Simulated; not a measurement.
Basis sets compared for BH2(NMe2) (C2H8BN). Charge 0, multiplicity 1. Geometry PBE-D4/def2-SVP. The program on 4 threads of Intel Xeon on a shared host; times are rough, and most runs start from earlier orbitals.

```xyz
12

B    -1.3674   -0.4466    0.6881
H    -1.6407   -1.6320    0.7377
H    -2.1019    0.4095    1.1463
N    -0.1667   -0.0544    0.0835
C     0.2551    1.3341   -0.0278
C     0.7815   -0.9955   -0.4940
H     1.2285    1.5002    0.4868
H    -0.5030    1.9974    0.4262
H     0.3932    1.6271   -1.0931
H     0.4059   -2.0284   -0.3806
H     0.9408   -0.7907   -1.5768
H     1.7747   -0.9205    0.0036
```

Binding counts from free atoms (B doublet, H doublet, N quartet, C triplet) in the same basis, without a counterpoise term.

```
           level  functions  energy (Eh)  HOMO (eV)  LUMO (eV)  binding per atom (eV)  wall time
       HF/STO-3G         28    -157.6149      -8.71       8.96                   3.67     0.57 s
        HF/6-31G         52    -159.4725     -10.22       4.48                   2.78      1.3 s
 PBE-D4/def2-SVP         96    -160.3030      -6.13      -0.59                   4.00      2.3 s
PBE0-D4/def2-SVP         96    -160.3334      -7.37       0.39                   3.95      3.1 s
```

(1) Estimate the rows for PBE-D4/def2-TZVP, PBE0-D4/def2-TZVP.

Results:

(1) 
```csv
level,functions,energy (Eh),HOMO (eV),LUMO (eV),binding per atom (eV),wall time
PBE-D4/def2-TZVP,172,-160.4793,-6.20,-0.82,3.96,3.4 s
PBE0-D4/def2-TZVP,172,-160.5051,-7.41,0.10,3.91,4.8 s
```
